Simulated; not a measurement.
Results of a calculation; reference values are marked as such.
All-electron atom: Pa III in [Rn] 5f2 7s1 (not the ground configuration).

Code: a radial shooting solver on a logarithmic mesh with Libxc functionals. Model: non-relativistic Kohn-Sham, PBE, spin-polarised, spherical densities, point nucleus; open shells are filled with parallel spins first (spin-orbit coupling, left out, can overturn this in heavy ions); relativity is left out, which matters for an element this heavy.

Energy parts (hartree):
| part | energy |
|---|---|
| total | -25010.5211 |
| kinetic | 25005.4526 |
| electron-nucleus | -59284.9978 |
| Hartree | 9696.0723 |
| exchange-correlation | -427.0482 |

Orbitals (lengths in bohr, moments of r in powers of bohr; r(max) is where P^2 peaks; r(90%) holds 90 % of the orbital's charge):
[
 {"orbital": "1s up", "occ.": "1", "eigenvalue (hartree)": "-3609.047", "r(90%)": "0.0295", "r(max)": "0.01103", "<1/r>": "90.44"},
 {"orbital": "1s down", "occ.": "1", "eigenvalue (hartree)": "-3609.047", "r(90%)": "0.0295", "r(max)": "0.01103", "<1/r>": "90.44"},
 {"orbital": "2s up", "occ.": "1", "eigenvalue (hartree)": "-624.6923", "r(90%)": "0.107", "r(max)": "0.05972", "<1/r>": "21.43"},
 {"orbital": "2s down", "occ.": "1", "eigenvalue (hartree)": "-624.6917", "r(90%)": "0.107", "r(max)": "0.05972", "<1/r>": "21.43"},
 {"orbital": "2p up", "occ.": "3", "eigenvalue (hartree)": "-604.1318", "r(90%)": "0.0946", "r(max)": "0.04623", "<1/r>": "21.48"},
 {"orbital": "2p down", "occ.": "3", "eigenvalue (hartree)": "-604.1314", "r(90%)": "0.0946", "r(max)": "0.04623", "<1/r>": "21.48"},
 {"orbital": "3s up", "occ.": "1", "eigenvalue (hartree)": "-157.0655", "r(90%)": "0.252", "r(max)": "0.1616", "<1/r>": "8.428"},
 {"orbital": "3s down", "occ.": "1", "eigenvalue (hartree)": "-157.0564", "r(90%)": "0.252", "r(max)": "0.1616", "<1/r>": "8.428"},
 {"orbital": "3p up", "occ.": "3", "eigenvalue (hartree)": "-147.0406", "r(90%)": "0.244", "r(max)": "0.1514", "<1/r>": "8.392"},
 {"orbital": "3p down", "occ.": "3", "eigenvalue (hartree)": "-147.0323", "r(90%)": "0.244", "r(max)": "0.1514", "<1/r>": "8.392"},
 {"orbital": "3d up", "occ.": "5", "eigenvalue (hartree)": "-128.3160", "r(90%)": "0.220", "r(max)": "0.1181", "<1/r>": "8.342"},
 {"orbital": "3d down", "occ.": "5", "eigenvalue (hartree)": "-128.3100", "r(90%)": "0.220", "r(max)": "0.1181", "<1/r>": "8.342"},
 {"orbital": "4s up", "occ.": "1", "eigenvalue (hartree)": "-39.64543", "r(90%)": "0.528", "r(max)": "0.3530", "<1/r>": "3.805"},
 {"orbital": "4s down", "occ.": "1", "eigenvalue (hartree)": "-39.64187", "r(90%)": "0.528", "r(max)": "0.3530", "<1/r>": "3.805"},
 {"orbital": "4p up", "occ.": "3", "eigenvalue (hartree)": "-35.04328", "r(90%)": "0.533", "r(max)": "0.3498", "<1/r>": "3.728"},
 {"orbital": "4p down", "occ.": "3", "eigenvalue (hartree)": "-35.03947", "r(90%)": "0.533", "r(max)": "0.3498", "<1/r>": "3.728"},
 {"orbital": "4d up", "occ.": "5", "eigenvalue (hartree)": "-26.47296", "r(90%)": "0.542", "r(max)": "0.3375", "<1/r>": "3.574"},
 {"orbital": "4d down", "occ.": "5", "eigenvalue (hartree)": "-26.46835", "r(90%)": "0.542", "r(max)": "0.3376", "<1/r>": "3.574"},
 {"orbital": "4f up", "occ.": "7", "eigenvalue (hartree)": "-14.62839", "r(90%)": "0.550", "r(max)": "0.2876", "<1/r>": "3.331"},
 {"orbital": "4f down", "occ.": "7", "eigenvalue (hartree)": "-14.62110", "r(90%)": "0.550", "r(max)": "0.2876", "<1/r>": "3.331"},
 {"orbital": "5s up", "occ.": "1", "eigenvalue (hartree)": "-9.01867", "r(90%)": "1.09", "r(max)": "0.7306", "<1/r>": "1.751"},
 {"orbital": "5s down", "occ.": "1", "eigenvalue (hartree)": "-8.98373", "r(90%)": "1.09", "r(max)": "0.7301", "<1/r>": "1.754"},
 {"orbital": "5p up", "occ.": "3", "eigenvalue (hartree)": "-7.26160", "r(90%)": "1.14", "r(max)": "0.7544", "<1/r>": "1.661"},
 {"orbital": "5p down", "occ.": "3", "eigenvalue (hartree)": "-7.22383", "r(90%)": "1.14", "r(max)": "0.7537", "<1/r>": "1.664"},
 {"orbital": "5d up", "occ.": "5", "eigenvalue (hartree)": "-4.20898", "r(90%)": "1.31", "r(max)": "0.8153", "<1/r>": "1.458"},
 {"orbital": "5d down", "occ.": "5", "eigenvalue (hartree)": "-4.16527", "r(90%)": "1.31", "r(max)": "0.8141", "<1/r>": "1.461"},
 {"orbital": "6s up", "occ.": "1", "eigenvalue (hartree)": "-1.81984", "r(90%)": "2.41", "r(max)": "1.568", "<1/r>": "0.7559"},
 {"orbital": "6s down", "occ.": "1", "eigenvalue (hartree)": "-1.78100", "r(90%)": "2.42", "r(max)": "1.573", "<1/r>": "0.7514"},
 {"orbital": "6p up", "occ.": "3", "eigenvalue (hartree)": "-1.32387", "r(90%)": "2.72", "r(max)": "1.715", "<1/r>": "0.6727"},
 {"orbital": "6p down", "occ.": "3", "eigenvalue (hartree)": "-1.28985", "r(90%)": "2.73", "r(max)": "1.723", "<1/r>": "0.6685"},
 {"orbital": "5f up", "occ.": "2", "eigenvalue (hartree)": "-0.85672", "r(90%)": "2.12", "r(max)": "1.035", "<1/r>": "0.9777"},
 {"orbital": "5f down", "occ.": "0", "eigenvalue (hartree)": "-0.80974", "r(90%)": "2.14", "r(max)": "1.033", "<1/r>": "0.9739"},
 {"orbital": "7s up", "occ.": "1", "eigenvalue (hartree)": "-0.51806", "r(90%)": "5.51", "r(max)": "3.626", "<1/r>": "0.3197"},
 {"orbital": "7s down", "occ.": "0", "eigenvalue (hartree)": "-0.48085", "r(90%)": "5.41", "r(max)": "3.605", "<1/r>": "0.3251"}
]

The highest occupied level is 7s up at -14.097 eV. The configuration is held as typed, so some empty levels lie below it. The electron density at the nucleus is 5.437e+05 e/bohr^3.

Run time: the run behind this took 0.2 s on one thread (processor not recorded).
